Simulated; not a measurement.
Two members of one family (Oligo(furan), aryl ends), computed with an electronic-structure code in the gas phase. The two geometries come from different levels. Binding counts from free atoms in the multiplicity of their measured ground term, without zero-point energy. The structures are stationary points that may keep the symmetry of their start.

First: COc1ccc(-c2ccc(-c3ccc(-c4ccc(-c5ccc(C(F)=C(F)F)cc5)o4)o3)o2)cc1 (singlet, charge 0, PBE-D4/def2-SVP geometry).

Cartesian coordinates in Å:
```
C -0.189 -10.849 0.491
O -0.054 -9.667 1.257
C -0.129 -8.469 0.618
C 0.012 -7.321 1.431
C -0.048 -6.048 0.871
C -0.253 -5.870 -0.522
C -0.314 -4.542 -1.108
C -0.491 -4.073 -2.405
C -0.453 -2.653 -2.343
C -0.252 -2.329 -1.009
C -0.122 -1.083 -0.313
C 0.071 -0.761 1.025
C 0.123 0.658 1.094
C -0.041 1.120 -0.207
C -0.074 2.430 -0.782
C -0.235 2.889 -2.085
C -0.171 4.307 -2.015
C 0.026 4.642 -0.679
C 0.172 5.901 0.023
C 0.145 7.134 -0.677
C 0.285 8.349 -0.013
C 0.462 8.389 1.395
C 0.616 9.625 2.158
F 0.778 9.479 3.495
C 0.623 10.908 1.716
F 0.479 11.268 0.446
F 0.774 11.952 2.512
C 0.489 7.159 2.096
C 0.348 5.944 1.428
O 0.083 3.490 0.068
O -0.191 0.061 -1.064
O -0.169 -3.472 -0.261
C -0.393 -7.026 -1.321
C -0.334 -8.310 -0.769
H 0.608 -10.938 -0.281
H -1.180 -10.907 -0.013
H -0.098 -11.694 1.199
H 0.171 -7.464 2.509
H 0.064 -5.163 1.512
H -0.632 -4.688 -3.300
H -0.557 -1.940 -3.168
H 0.162 -1.477 1.847
H 0.263 1.284 1.980
H -0.382 2.263 -2.969
H -0.259 5.010 -2.850
H 0.012 7.138 -1.769
H 0.261 9.279 -0.594
H 0.624 7.168 3.187
H 0.372 5.002 1.993
H -0.554 -6.924 -2.406
H -0.448 -9.181 -1.427
```

```tsv
level	HOMO (eV)	LUMO (eV)	gap (eV)	binding per atom (eV)
PBE-D4/def2-SVP	-4.31	-2.48	1.83	5.57
PBE0-D4/def2-SVP	-5.09	-1.95	3.15	5.41
```

Second: COc1ccc(-c2ccc(-c3ccc(-c4ccc(-c5ccc(-c6ccc(C(F)=C(F)F)cc6)o5)o4)o3)o2)cc1 (singlet, charge 0, r2SCAN-D4/def2-SVP geometry).

Cartesian coordinates in Å:
```
C -5.641 0.971 -11.205
O -5.819 1.299 -9.845
C -4.850 0.950 -8.967
C -3.667 0.273 -9.313
C -2.734 -0.038 -8.325
C -2.945 0.309 -6.979
C -1.966 -0.021 -5.963
C -0.739 -0.661 -5.990
C -0.253 -0.684 -4.658
C -1.213 -0.055 -3.887
C -1.312 0.233 -2.494
C -2.278 0.857 -1.725
C -1.800 0.838 -0.390
C -0.572 0.202 -0.424
C 0.388 -0.118 0.581
C 1.622 -0.744 0.542
C 2.100 -0.763 1.877
C 1.131 -0.149 2.649
C 1.027 0.129 4.044
C 0.048 0.730 4.815
C 0.531 0.711 6.147
C 1.775 0.104 6.120
C 2.755 -0.203 7.136
C 2.515 0.105 8.491
C 3.456 -0.186 9.468
C 4.684 -0.799 9.135
C 5.628 -1.074 10.208
F 5.226 -0.728 11.450
C 6.859 -1.620 10.146
F 7.444 -2.025 9.036
F 7.619 -1.815 11.199
C 4.927 -1.111 7.780
C 3.982 -0.819 6.805
O 2.070 -0.248 4.832
O 0.088 0.243 1.861
O -0.273 -0.165 -1.704
O -2.248 0.346 -4.677
C -4.140 0.988 -6.648
C -5.075 1.301 -7.624
H -5.565 -0.122 -11.355
H -6.527 1.345 -11.734
H -4.738 1.452 -11.624
H -3.465 -0.015 -10.346
H -1.820 -0.565 -8.613
H -0.246 -1.068 -6.871
H 0.681 -1.105 -4.292
H -3.212 1.274 -2.095
H -2.283 1.236 0.500
H 2.108 -1.134 -0.350
H 3.038 -1.174 2.245
H -0.896 1.128 4.449
H 0.026 1.102 7.029
H 1.574 0.580 8.783
H 3.249 0.061 10.512
H 5.862 -1.586 7.482
H 4.188 -1.068 5.762
H -4.325 1.267 -5.609
H -6.000 1.827 -7.375
```

Problem. Estimate the same table for the second.

Solution. 
| level | HOMO (eV) | LUMO (eV) | gap (eV) | binding per atom (eV) |
| --- | --- | --- | --- | --- |
| PBE-D4/def2-SVP | -4.24 | -2.48 | 1.75 | 5.61 |
| PBE0-D4/def2-SVP | -5.00 | -1.95 | 3.05 | 5.44 |

Cost: 13 timed runs behind this (inputs of 51 to 58 atoms) took 4.5 to 66 s of wall time each (median 8.5 s), on one NVIDIA H100 GPU, with 2 threads of AMD EPYC 7R13. Of these: PBE-D4/def2-SVP single point (5 runs, 51 to 58 atoms), 5.5 to 7.5 s each; PBE0-D4/def2-SVP single point (5 runs, 51 to 58 atoms), 4.5 to 14 s each; PBE-D4/def2-SVP relaxation (51 atoms), 53 s; r2SCAN-D4/def2-SVP relaxation (58 atoms), 66 s. Launch command: `dft run in.yaml --threads 2 --pin off --events-out ev --progress --plain --max-ram 32768MiB --backend cuda --devices 0, --max-vram 18GiB`. This isn't a like-for-like benchmark. The hosts and some GPUs were shared with other jobs. The program was a development build.
